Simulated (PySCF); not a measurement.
Species: C5H9FSe.
Geometry (PBE0-D3(BJ)/def2-SVP, Å), atoms numbered from 1 in this order:
```
atom  x, y, z in Å
C1     3.4935    0.1840   -0.2839
C2     2.2322    0.4916    0.0231
Se3    0.7316   -0.4638   -0.6187
C4    -0.4870   -0.0835    0.8613
C5    -1.8776    0.2718    0.3717
C6    -2.5806   -0.8427   -0.3660
F7    -2.6255    0.6050    1.4883
H8     4.3139    0.8242    0.0519
H9     3.7522   -0.6973   -0.8778
H10    1.9925    1.3758    0.6252
H11   -0.0686    0.7646    1.4216
H12   -0.5334   -0.9520    1.5352
H13   -1.8170    1.1719   -0.2660
H14   -2.6571   -1.7352    0.2738
H15   -2.0362   -1.1124   -1.2840
H16   -3.5948   -0.5287   -0.6502
```

Level: PBE0/def2-SVPD in PySCF, non-relativistic, on one gas-phase PBE0-D3(BJ)/def2-SVP geometry that isn't relaxed in the solvent. The solvent is an IEF-PCM continuum (cavity from Bondi-type radii × 1.2). Only the electrostatic response of the medium enters. Spin–orbit coupling is left out although an atom past zinc is present.

Gas phase at PBE0/def2-SVPD: HOMO -6.29 eV, LUMO -0.37 eV, dipole 0.85 D.

Task: What does the continuum do to the energy, the frontier levels and the dipole at PBE0/def2-SVPD in cyclohexane and dimethylsulfoxide?

Result: 
```tsv
solvent	ε	E(solvent) − E(gas) (kJ/mol)	polarisation term (kJ/mol)	distortion of the solute (kJ/mol)	HOMO (eV)	LUMO (eV)	dipole (D)
cyclohexane	2.017	-8.12	-8.48	0.36	-6.26	-0.31	0.90
dimethylsulfoxide	46.83	-20.56	-22.95	2.39	-6.27	-0.26	0.98
```

Polarisation term: ½ Σ q·V over the induced surface charges. Distortion: the rise of the solute's own energy as its density leaves the gas-phase optimum. From cyclohexane to dimethylsulfoxide the lowering changes by a factor 2.53, Onsager's factor (ε − 1)/(2ε + 1) by 2.40 and ε itself by 23.2.

Task: Give the dipole vector in the frame of the coordinates (D, pointing from negative to positive charge), gas and dimethylsulfoxide.

Result: Gas (0.76, 0.02, -0.37), solvent (0.91, 0.19, -0.29). Its length changes by +15 % and its direction by 13°.

Task: How does the static polarisability (PBE0/def2-SVPD, frozen core, with the continuum's full static response) change?

Result: 
| medium | isotropic (au) | principal values (au) | ⟨r²⟩ of the electrons (bohr²) |
| --- | --- | --- | --- |
| gas | 94.1 | 70.6, 81.4, 130.3 | 1494.0 |
| cyclohexane | 106.1 | 80.0, 92.5, 145.9 | 1494.0 |
| dimethylsulfoxide | 129.9 | 104.3, 116.0, 169.3 | 1494.1 |

The isotropic value in dimethylsulfoxide is 1.38 times the gas-phase one; no cavity-field correction is applied. ⟨r²⟩ is taken about the centre of nuclear charge.

Run times: 3 timed runs behind this (TDDFT PBE0/def2-SVPD; inputs of 16 atoms) needed 56 to 65 s of wall time each, on one thread (processor not recorded).
